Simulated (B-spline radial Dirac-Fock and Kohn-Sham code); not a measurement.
## Electron momentum distribution of Md⁷²⁺: Compton profiles

System: Md⁷²⁺, configuration [Ar] 3d10 4s1.

Model: the impulse approximation on relativistic Hartree-Fock (Dirac-Fock) wave functions, averaged over the configuration. Program: a B-spline atomic structure program. pz is in atomic units of momentum; subshell profiles are per electron, for a selection of subshells; open shells are spread over both j values by their weights.

| pz | J total | J 3p1/2 | J 3p3/2 | J 3d3/2 | J 4s1/2 |
| --- | --- | --- | --- | --- | --- |
| 0 | 0.7132 | 0.0285 | 0.0323 | 0.0208 | 0.0815 |
| 0.63 | 0.7114 | 0.0285 | 0.0323 | 0.0208 | 0.0802 |
| 0.91 | 0.7095 | 0.0285 | 0.0323 | 0.0208 | 0.0788 |
| 1.3 | 0.7057 | 0.0285 | 0.0323 | 0.0208 | 0.0762 |
| 1.9 | 0.6977 | 0.0285 | 0.0323 | 0.0208 | 0.0705 |
| 2.8 | 0.6814 | 0.0285 | 0.0322 | 0.0208 | 0.0597 |
| 4 | 0.6548 | 0.0283 | 0.0319 | 0.0208 | 0.0436 |
| 5.8 | 0.6120 | 0.0277 | 0.0308 | 0.0207 | 0.0238 |
| 8.4 | 0.5530 | 0.0255 | 0.0273 | 0.0205 | 0.0124 |
| 12 | 0.4655 | 0.0201 | 0.0193 | 0.0193 | 0.0113 |
| 17 | 0.3324 | 0.0110 | 0.00851 | 0.0156 | 0.00523 |
| 25 | 0.1811 | 0.00275 | 0.00198 | 0.00804 | 0.00135 |
| 37 | 0.07946 | 0.00107 | 0.00151 | 0.00209 | 0.000837 |
| 53 | 0.03204 | 0.000873 | 0.000804 | 0.000329 | 0.000120 |
| 76 | 0.01234 | 0.000358 | 0.000199 | 3.29e-05 | 4.12e-05 |
| 110 | 0.004614 | 8.97e-05 | 2.89e-05 | 2.39e-06 | 3.07e-05 |

J(0) = 0.7132. The 3d5/2 subshell gives the largest part, 18 %.

Mean momentum ⟨p⟩ by subshell (a.u.): 1s1/2 135, 2s1/2 48.0, 2p1/2 61.7, 2p3/2 46.3, 3s1/2 23.9, 3p1/2 28.3, 3p3/2 23.9, 3d3/2 28.4, 3d5/2 27.2, 4s1/2 15.0.

Values without a named source are computed, but for edge energies of neutral atoms, which are taken from tables.
